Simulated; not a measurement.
A nudged elastic band was laid between two geometries of AlH6NO3 (11 atoms, charge 0, multiplicity 1).

Computed with RKS B3LYP-D4/def2-SVP.

```
movable images  : 7
climbing image  : yes
spring          : 5.0 eV/Å²
optimiser       : quadratic models (default)
start path      : through a guess of the saddle point
force threshold : 0.05 eV/Å
iteration limit : 60
end points      : relaxed
```

Initial state:

```xyz
11
Properties=species:S:1:pos:R:3
Al -0.112 0.090 0.362
O -0.603 -0.451 1.934
H -0.275 -1.273 2.307
O 1.514 -0.231 -0.143
H 1.696 -0.693 -0.965
O -1.311 0.178 -0.884
H -2.147 -0.289 -0.806
N 0.100 2.048 0.818
H 1.064 2.333 0.638
H -0.528 2.623 0.255
H -0.111 2.192 1.808
```

Final state:

```xyz
11
Properties=species:S:1:pos:R:3
Al 0.053 0.405 0.088
O -0.063 -0.108 2.008
H -0.963 -0.430 2.179
O 1.514 -0.147 -0.625
H 1.709 -1.071 -0.799
O -1.505 -0.238 -0.302
H -1.831 -0.343 -1.199
N 0.117 2.137 0.691
H 0.981 2.669 0.601
H -0.658 2.772 0.514
H -0.066 0.880 2.167
```

(1) Which bonds break or form, and what moves?

(2) What energy profile does the band end with?

(3) What is the geometry of the highest image?

Results:

(1) Bonds broken: N8–H11. Bonds formed: O2–H11.

(2) The run converged. The highest image is number 5 of 0 to 8, 21.3 kcal/mol above the first end and 1.5 kcal/mol above the last; the last end lies 19.8 kcal/mol above the first. The profile has 2 maxima (images 1, 5) with wells between them (image 3): this band takes more than one step, which may be the mechanism or a detour left from its start path. A vibrational analysis at the climbing image gives one clearly imaginary mode, 755i cm⁻¹: a first-order saddle point. The orbitals stay closed-shell, which can raise the energy where a bond breaks towards radicals; this wasn't checked here.

| image | path coordinate (Å) | energy (kcal/mol) | N8–H11 (Å) | O2–H11 (Å) |
| --- | --- | --- | --- | --- |
| 0 | 0.00 | 0.0 | 1.02 | 2.69 |
| 1 | 0.76 | 0.8 | 1.02 | 2.68 |
| 2 | 1.51 | 0.4 | 1.02 | 2.91 |
| 3 | 2.27 | 0.1 | 1.02 | 2.55 |
| 4 | 3.02 | 3.4 | 1.04 | 1.96 |
| 5 | 3.78 | 21.3 | 1.45 | 1.14 |
| 6 | 3.97 | 20.5 | 1.66 | 1.05 |
| 7 | 4.17 | 19.9 | 1.82 | 1.02 |
| 8 | 4.37 | 19.8 | 1.95 | 1.00 |

(3) 
```xyz
11
Properties=species:S:1:pos:R:3:forces:R:3
Al 0.004 0.287 0.112 0.00 0.00 0.00
O -0.069 -0.033 1.995 0.01 0.00 0.00
H -0.901 -0.359 2.366 0.00 0.00 0.00
O 1.477 -0.180 -0.632 0.01 -0.01 0.00
H 1.718 -1.091 -0.823 -0.01 0.01 0.00
O -1.554 -0.205 -0.433 0.00 0.00 -0.02
H -1.777 -0.315 -1.361 0.00 0.00 0.01
N 0.105 2.050 0.808 0.00 0.00 0.00
H 0.983 2.565 0.749 0.01 0.00 0.00
H -0.658 2.705 0.646 0.00 0.00 0.00
H -0.040 1.103 1.896 -0.01 0.00 0.01
```

Run time: 8.5 min on 2 threads of Arm Neoverse V1 (shared host), peak memory 0.22 GiB.
